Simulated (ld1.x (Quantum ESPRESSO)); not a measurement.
Building the PAW potential for boron (B) (PBE, scalar-relativistic).

Input for ld1.x (Quantum ESPRESSO) 7.5:

```
&input
   title='B', zed=5., rel=1, dft='PBE', iswitch=3,
   config='[He] 2s1 2p0',
   nld=2, rlderiv=3.10, eminld=-18.0, emaxld=5.0, deld=0.04
 /
 &inputp
   pseudotype=3, lpaw=.true., tm=.true., lloc=-2, rcloc=2.10,
   nlcc=.false.,
   which_augfun='PSQ', rmatch_augfun_nc=.true.,
   file_pseudopw='B.UPF', file_wfcaegen='ae.wfc', file_wfcncgen='nc.wfc', file_beta='beta', file_chi='chi', file_wfcusgen='us.wfc'
 /
4
1S  1  0   2.00   0.00  0.65  0.80  0.0
2S  2  0   1.00   0.00  0.65  0.80  0.0
2P  2  1   0.00   0.00  2.30  2.85  0.0
2P  2  1   0.00   2.40  2.30  2.85  0.0
 &test
   configts(1)='1s2 2s1 2p0'
 /
```

Command:

```bash
ld1.x < B.in > B.out
```

Resulting log (shortened: banner, matrices, multipoles, cross overlaps and the repeated all-electron block are left out):

```
[... start of the log left out ...]

     Estimated PAW energy =  -46.734038 Ryd

     ------------------- End of pseudopotential generation -------------------

     Computing logarithmic derivative in   3.10909

       Warning: n=1, l=0 expected 0 nodes, found 1
       Setting wfc to zero for this iteration
       (This warning will only be printed once per wavefunction)

       Zero norm: self consistency problem; state:  1 (l=  0, j=0.0)
       Zero norm: self consistency problem; state:  1 (l=  0, j=0.0)
       Zero norm: self consistency problem; state:  1 (l=  0, j=0.0)
       Zero norm: self consistency problem; state:  1 (l=  0, j=0.0)

       Warning: n=2, l=0 expected 1 nodes, found 3
       Setting wfc to zero for this iteration
       (This warning will only be printed once per wavefunction)

       Zero norm: self consistency problem; state:  2 (l=  0, j=0.0)
       Zero norm: self consistency problem; state:  1 (l=  0, j=0.0)
       Zero norm: self consistency problem; state:  2 (l=  0, j=0.0)
       Zero norm: self consistency problem; state:  1 (l=  0, j=0.0)
       Zero norm: self consistency problem; state:  2 (l=  0, j=0.0)
       Zero norm: self consistency problem; state:  1 (l=  0, j=0.0)
       Zero norm: self consistency problem; state:  2 (l=  0, j=0.0)

 %%%%%%%%%%%%%%%%%%%%%%%%%%%%%%%%%%%%%%%%%%%%%%%%%%%%%%%%%%%%%%%%%%%%%%%%%%%%%%
     Error in routine run_pseudo (1):
     Errors in PS-KS equation
 %%%%%%%%%%%%%%%%%%%%%%%%%%%%%%%%%%%%%%%%%%%%%%%%%%%%%%%%%%%%%%%%%%%%%%%%%%%%%%

     stopping ...
```

The run stopped because the pseudo-atom solver did not find the valence states with the expected number of nodes, which is the usual sign of a ghost state.

The run took about 0.29 s on one core of a shared server CPU.
